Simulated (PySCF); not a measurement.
C₄H₈OSi, SMILES OCCC#C[SiH3].

Geometry optimised at PBE0-D3(BJ)/def2-SVP. This is a generated structure with no PubChem entry under its InChIKey; it may be hypothetical. One conformer was computed; it need not be the lowest.

Two levels are set side by side: PBE/def2-TZVP (PySCF) and M06-2X/def2-TZVP (PySCF). Same geometry, gas phase. Differences are taken from unrounded values.

| quantity | M06-2X |
|---|---|
| orbital gap (eV) | 9.82 |
| highest occupied level (eV) | -8.93 |
| lowest empty level (eV) | 0.89 |
| dipole moment (D) | 1.46 |
| mean polarisability (bohr³) | 78.7 |

What does PBE give, and how far is it from M06-2X? (Estimate from the structure and the level; the computed values follow.)


```csv
quantity,PBE,PBE minus M06-2X
orbital gap (eV),5.47,-4.35
highest occupied level (eV),-6.38,2.56
lowest empty level (eV),-0.90,-1.79
dipole moment (D),1.56,0.10
mean polarisability (bohr³),83.7,5.0
```

Without exact exchange PBE keeps part of each electron's self-repulsion, which lifts occupied levels and narrows the gap. Loosely held outer electrons make PBE densities more polarisable. Differences between two approximate levels are no errors against the true value.

Rough cost on one machine, each run with all the roots and properties that it gave: M06-2X against PBE about 4 times.
